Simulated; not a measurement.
Values are calculated unless marked as measured or tabulated.
Mc, configuration [Rn] 5f14 6d9 7s2 7p3 7d1 (a chosen configuration; the ground configuration is not known). Level of theory: scalar-relativistic Kohn-Sham, exchange-only r2SCAN, spin-polarised, spherical densities, finite nucleus; open shells are filled with parallel spins first (spin-orbit coupling, left out, can overturn this in heavy ions); meta-GGA in the generalised Kohn-Sham scheme; Fermi nuclear charge, rms radius 6.1 fm (estimated from 0.836 A^(1/3) + 0.57 fm) (a radial shooting solver on a logarithmic mesh with Libxc functionals).

Normalised radial functions P(r) = r R(r), r in bohr:

r            6d up
0.000621    0.0000
0.0007464   0.0000
0.0008901   0.0000
0.001061    0.0000
0.001266    0.0001
0.001521    0.0001
0.001814    0.0002
0.002163    0.0003
0.002579    0.0004
0.003076    0.0007
0.003697    0.0011
0.004409    0.0017
0.005257    0.0026
0.006268    0.0041
0.007535    0.0064
0.008985    0.0098
0.01071     0.0148
0.01278     0.0223
0.01523     0.0331
0.01831     0.0492
0.02184     0.0702
0.02604     0.0978
0.03105     0.1321
0.03732     0.1732
0.0445      0.2132
0.05307     0.2457
0.06328     0.2586
0.07546     0.2374
0.0907      0.1653
0.1082      0.0456
0.129      -0.1079
0.1538     -0.2559
0.1848     -0.3434
0.2204     -0.3075
0.2628     -0.1362
0.3134      0.1278
0.3737      0.3829
0.4492      0.5069
0.5357      0.4058
0.6388      0.1017
0.7617     -0.3055
0.9156     -0.6948
1.092      -0.9204
1.302      -0.9636
1.552      -0.8544
1.851      -0.6604
2.225      -0.4420
2.653      -0.2662
3.164      -0.1410
3.773      -0.0646
4.535      -0.0233
5.407      -0.0068
6.448      -0.0015
7.689      -0.0003
9.169      0.0000
11.02      0.0000
13.14      0.0000
15.67      0.0000
18.69      0.0000
22.46      0.0000
26.78      0.0000
31.94      0.0000

6d up: eigenvalue -29.348 eV, 3 radial nodes at r = 0.114, 0.289, 0.669 bohr, <r> = 1.45 bohr, 90 % of the charge inside 2.14 bohr.

The calculation behind this took 0.32 s on one thread (processor not recorded).
